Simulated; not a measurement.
Input file:

```yaml
crystal:
  periodic: [false, false, false]
  atoms:
    - { symbol: In, position_ang: [0.32283, 1.527768, -0.116045] }
    - { symbol: S, position_ang: [-2.321326, -1.124187, -0.549712] }
    - { symbol: "N", position_ang: [0.256952, 0.833838, -2.073452] }
    - { symbol: H, position_ang: [-1.379012, -0.683872, -1.408707] }
    - { symbol: C, position_ang: [1.20532, 0.339641, 1.527627] }
    - { symbol: H, position_ang: [-1.59254, -2.156687, -0.11887] }
    - { symbol: H, position_ang: [-0.568972, 0.835891, -2.656481] }
    - { symbol: H, position_ang: [1.034507, 0.82663, 2.487706] }
    - { symbol: H, position_ang: [2.282014, 0.257445, 1.367457] }
    - { symbol: H, position_ang: [0.760227, -0.656467, 1.540476] }
magnetization:
  spin_polarized: true
basis:
  gaussian: { orbitals: def2-SVP }
hamiltonian:
  xc: hf
relax:
  f_tol: 0.03
  max_steps: 50
```

Launched with:

```bash
$ dft run input.yaml --threads 2 --pin off --max-ram 3072MiB --backend cpu --events-out ev --progress --plain --runs-dir out
```

Hardware: 2 threads of Intel(R) Xeon(R) Platinum 8488C (Sapphire Rapids) (shared host).

Roughly how long does this run take, and how much memory?

76 s, with a peak of 0.34 GiB, for 29 ionic steps.
